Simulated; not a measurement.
The numbers below are computed, except where a source is named.
Fr II, configuration [Rn]. Level of theory: Dirac Kohn-Sham, PBEsol, spin-unpolarised, spherical densities, point nucleus (a radial shooting solver on a logarithmic mesh with Libxc functionals).

X-ray form factor f0, the Fourier transform of the density (f0(0) = 86):

| sin(theta)/lambda (1/angstrom) | f0 (electrons) |
|---|---|
| 0.05 | 84.834 |
| 0.1 | 81.720 |
| 0.15 | 77.529 |
| 0.2 | 73.082 |
| 0.25 | 68.851 |
| 0.3 | 64.989 |
| 0.4 | 58.237 |
| 0.5 | 52.403 |
| 0.6 | 47.299 |
| 0.8 | 39.085 |
| 1 | 32.884 |
| 1.25 | 26.820 |
| 1.5 | 22.138 |
| 2 | 16.398 |

Run time: the calculation behind this took 0.24 s on one thread (processor not recorded).
